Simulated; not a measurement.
Results at the PBE0-D4/def2-TZVP geometry: size of the dipole moment (PBE/def2-TZVPP) 0.27 D; size of the dipole moment (B3LYP/def2-TZVPP) 0.40 D; zero-point energy (PBE0-D4/def2-TZVP) 27.6 kJ/mol.

**Question.** Which molecule gave them?
A. `[CH2][GeH3]`•
B. `C#C[SiH]Cl`•
C. `F[C](F)Cl`•
D. `C[SiH]F`•

**Answer.** C. The others give `[CH2][GeH3]`•: 0.47, 0.50, 119.0; `C#C[SiH]Cl`•: 1.39, 1.50, 74.9; `C[SiH]F`•: 1.68, 1.73, 122.9.

B3LYP here is the variant with VWN-RPA as its local correlation; programs differ in this.

Wall-clock times of runs on species here: PBE0-D4/def2-TZVP vibrational analysis (4 runs), 29 s to 2.8 min each. They ran on 2 threads (processor not recorded). Development build of the program.
